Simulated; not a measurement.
The numbers below are computed, except where a source is named.
All-electron atom: the silver ion Ag3+ in [Kr] 4d8. Code: a radial shooting solver on a logarithmic mesh with Libxc functionals. Model: Dirac Kohn-Sham, PBEsol, spin-unpolarised, spherical densities, finite nucleus; open shells fill j = l - 1/2 first; Fermi nuclear charge, rms radius 4.5454 fm.

Unscreened Slater integrals over Kohn-Sham orbitals (hartree). Large and small components are both included.

integral           value
F0(4d5/2,4d5/2)  0.72165
F2(4d5/2,4d5/2)  0.36212
F4(4d5/2,4d5/2)  0.23764
F0(4d5/2,4d3/2)  0.72549
F2(4d5/2,4d3/2)  0.36399
G2(4d5/2,4d3/2)  0.36379
G4(4d5/2,4d3/2)  0.23877
F0(4d5/2,4p3/2)  0.79769
F2(4d5/2,4p3/2)  0.39721
G1(4d5/2,4p3/2)  0.50190
G3(4d5/2,4p3/2)  0.30761
F0(4d5/2,4p1/2)  0.80666
G3(4d5/2,4p1/2)  0.30521
F0(4d3/2,4d3/2)  0.72940
F2(4d3/2,4d3/2)  0.36595
F0(4d3/2,4p3/2)  0.80291
F2(4d3/2,4p3/2)  0.40095
G1(4d3/2,4p3/2)  0.50762
G3(4d3/2,4p3/2)  0.31125
F0(4d3/2,4p1/2)  0.81210
G1(4d3/2,4p1/2)  0.50524
F0(4p3/2,4p3/2)  0.90297
F2(4p3/2,4p3/2)  0.47351
F0(4p3/2,4p1/2)  0.91627
G2(4p3/2,4p1/2)  0.47900
F0(4p1/2,4p1/2)  0.93034

The run behind this took 0.09 s on one thread (processor not recorded).
